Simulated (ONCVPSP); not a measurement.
PBE ONCV dataset for Zn (Z = 30), scalar-relativistic all-electron reference.

zinc (Zn), optimised norm-conserving Vanderbilt (ONCV), made with ONCVPSP 4.0.1 (PBE, scalar-relativistic). Core [Ne], reference 3s2 3p6 3d10 4s1.5 4p0.5. Waves: 3s+4s: rc 1.05 bohr, ncon 4, nbas 8, qcut 10 1/bohr, 3 projectors, debl 3.7 Ha; 3p+4p: rc 1.05 bohr, ncon 4, nbas 7, qcut 12.2 1/bohr, 2 projectors; 3d: rc 0.80 bohr, ncon 3, nbas 7, qcut 19.3 1/bohr, 1 projector. Local part: polynomial inside 0.80 bohr (lpopt 1, dvloc0 -1 Ha). Core correction: Teter function, fcfact 5.25, rcfact 1.35.

All-electron outer shells of the reference configuration (PBE, scalar-relativistic, ld1.x):

| shell | level (eV) | outermost node (bohr) | outermost maximum (bohr) |
| --- | --- | --- | --- |
| 2s | -1159.47 | 0.07 | 0.19 |
| 2p | -1005.17 | – | 0.15 |
| 3s | -130.43 | 0.28 | 0.59 |
| 3p | -84.60 | 0.25 | 0.59 |
| 3d | -11.31 | – | 0.57 |
| 4s | -6.75 | 0.85 | 2.06 |
| 4p | -1.66 | 0.92 | 2.96 |

What the tests gave:

* Cutoffs needed: 140 Ha and 159 Ha (the cutoffs (Ha) at which the residual kinetic energy of the hardest occupied pseudo-wave falls to 1 and 0.1 mHa per electron)
* Ghost test: no bound ghost flagged; GHOST(+) flags only above 600 eV
* Configuration tests: 1 of 4 tests not solved or not reliable
* rms error of d²Exc/dni dnj: 1.60 mHa without and 1.27 mHa with the model core

Generation and tests took about 4.7 s on one core of a shared server CPU.
